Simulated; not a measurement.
Po LI, 34 electrons, occupied as [Ar] 3d10 4s2 4p4. Method: non-relativistic Kohn-Sham, TPSS, spin-polarised, spherical densities, point nucleus; open shells are filled with parallel spins first (spin-orbit coupling, left out, can overturn this in heavy ions); meta-GGA in the generalised Kohn-Sham scheme; relativity is left out, which matters for an element this heavy; computed with a radial shooting solver on a logarithmic mesh with Libxc functionals.

Radial electron density D(r) = 4 pi r^2 rho(r):

r (bohr),D(r) (e/bohr),spin D(r)
0.001759,12.36,0.000282
0.002218,18.21,0.000624
0.00282,26.60,0.00145
0.003585,37.82,0.00343
0.004557,51.95,0.00808
0.005793,68.35,0.0188
0.007364,85.21,0.0426
0.009362,99.49,0.0933
0.0119,107.6,0.195
0.01513,107.8,0.382
0.01923,102.4,0.686
0.02445,99.98,1.10
0.03083,109.1,1.48
0.0392,130.6,1.58
0.04983,148.8,1.08
0.06335,144.9,0.230
0.08053,124.4,0.136
0.1024,118.5,1.70
0.1301,132.5,3.21
0.1654,123.3,1.76
0.2103,75.40,-0.0112
0.2674,38.25,3.57
0.3372,29.73,8.01
0.4286,18.77,6.00
0.5449,5.235,1.71
0.6927,0.5224,0.171
0.8806,0.01503,0.00499

D(r) has 3 maxima, at r = 0.0134, 0.0540, 0.141 bohr, and minima at 0.0233, 0.0953 bohr, inside which lie 1.93, 11.30 electrons.

The run behind this took 0.12 s (wall time) on one thread (processor not recorded).
